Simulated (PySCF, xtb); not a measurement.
C4H6OSe, SMILES C=C1[C@H]([SeH])OC1. The values are those of a single conformer.

Harmonic wavenumbers (cm⁻¹) from GFN2-xTB (xtb) at its own minimum, in rising order: 99, 119, 133, 259, 322, 392, 546, 657, 716, 735, 891, 923, 942, 979, 1029, 1041, 1091, 1120, 1158, 1212, 1233, 1392, 1441, 1779, 2074, 2912, 2933, 2956, 3106, 3136.

What does PBE-D3(BJ)/def2-SVP in PySCF give at its own minimum? (The exact figures need the calculation; the answer reports its results.)

87, 128, 213, 270, 341, 413, 565, 694, 702, 769, 871, 875, 904, 975, 984, 1001, 1096, 1131, 1183, 1224, 1268, 1370, 1425, 1741, 2348, 2944, 2996, 3003, 3081, 3180. Paired by order, the mean absolute difference is 37 cm⁻¹ and the zero-point energies are 53.4 and 54.0 kcal/mol.
